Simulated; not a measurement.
Consider the substitution at a C–Si bond: `O=C[SiH2][Zn][OH]` + `[NH2][SnH2][OH]` → `O=C[NH][SnH2][OH]` + `[OH][Zn][SiH3]`.

Program: an electronic-structure code. Geometries: PBE0-D4/def2-TZVP. ΔE: electronic, gas phase. CCSD(T)/CBS adds triple-zeta CCSD(T) − MP2 to the extrapolated MP2 energy (def2 sets, frozen cores). Elements past krypton have def2 core potentials. For Sn outer-core shells are correlated without core-valence functions, which leaves a few kJ/mol of doubt a bond. Scalar relativity is left out up to krypton. Each species was taken in one conformer, which may not be the lowest.

`O=C[SiH2][Zn][OH]`:

```xyz
9

O     1.752   -0.098    1.219
C     1.818    0.167    0.044
Si    0.239    0.244   -1.069
Zn   -1.540   -0.220    0.377
O    -2.959   -0.561    1.398
H     2.818    0.370   -0.410
H     0.223    1.592   -1.708
H     0.445   -0.740   -2.173
H    -2.796   -0.753    2.323
```

`[NH2][SnH2][OH]`:

```xyz
8

N    -0.814    0.194   -1.279
Sn   -0.047   -0.200    0.535
O     1.880   -0.415    0.210
H    -1.722   -0.214   -1.454
H    -0.837    1.167   -1.549
H    -0.685   -1.696    1.042
H    -0.193    1.079    1.668
H     2.418    0.086    0.826
```

`O=C[NH][SnH2][OH]`:

Cartesian coordinates in Å:
```
O -0.949 0.878 -1.193
C -1.500 0.013 -0.526
N -0.803 -0.796 0.278
Sn 1.208 -0.310 0.200
O 1.381 1.561 0.722
H -2.592 -0.137 -0.560
H -1.299 -1.468 0.843
H 1.927 -1.194 1.465
H 1.787 -0.644 -1.361
H 0.840 2.097 0.133
```

`[OH][Zn][SiH3]`:

Cartesian coordinates in Å:
```
O -1.029 -2.485 0.680
Zn -0.366 -0.885 0.252
Si 0.550 1.230 -0.156
H -1.436 -3.003 -0.015
H 1.847 1.402 0.553
H -0.365 2.314 0.297
H 0.799 1.427 -1.611
```

```json
{"species": "`O=C[SiH2][Zn][OH]`", "SCS-MP2/def2-QZVPP energy (Eh)": "-2258.09596"}
{"species": "`[NH2][SnH2][OH]`", "SCS-MP2/def2-QZVPP energy (Eh)": "-346.63867"}
{"species": "`O=C[NH][SnH2][OH]`", "SCS-MP2/def2-QZVPP energy (Eh)": "-459.83157"}
{"species": "`[OH][Zn][SiH3]`", "SCS-MP2/def2-QZVPP energy (Eh)": "-2144.93885"}
```

Q: Work out ΔE.

A: ΔE = (-459.83157) + (-2144.93885) − (-2258.09596) − (-346.63867) = -0.03579 Eh = -94.0 kJ/mol. CCSD(T)/CBS gives -94.4 kJ/mol.

Largest T1 diagnostic among the species: 0.017.

The D4 term adds −3.0 kJ/mol with B3LYP and −1.5 kJ/mol with PBE0; it sums over pairs of atoms, weighted by their polarisabilities, and B3LYP, whose exchange is more repulsive, gets the larger term.

B3LYP here is the variant with VWN-RPA as its local correlation; programs differ in this.

Wall-clock times of runs on species here (7 to 10 atoms): MP2/def2-QZVPP single point (2 runs), 14 to 18 s each on 2 to 4 threads; PBE0-D4/def2-TZVP relaxation (4 runs), 31 to 59 s each on 2 to 4 threads; PBE0-D4/def2-TZVP vibrational analysis (2 runs), 93 s to 2.5 min each on 2 threads. They ran on various AMD EPYC and Arm Neoverse processors. The hosts were shared with other jobs. The program was a development build.
